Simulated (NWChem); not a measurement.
```
                SMILES   formula  geometry optimised at
-  -------------------  --------  ---------------------
A            O=C1OCB1O   C2H3BO3          PBE0/def2-SVP
B  C#C[Si@@H](F)[SiH3]  C2H5FSi2          PBE0/def2-SVP
C           C=CB(O)C=O   C3H5BO2          PBE0/def2-SVP
D     C#C[SiH2][SiH2]F  C2H5FSi2          PBE0/def2-SVP
```

Task: Rank by dipole moment, lowest first, as NWChem gives it at CAM-B3LYP/def2-TZVP. Flexible species stand in one conformer each, which need not be the lowest.

Result: D (1.33 D), B (1.77 D), C (2.08 D), A (3.73 D)
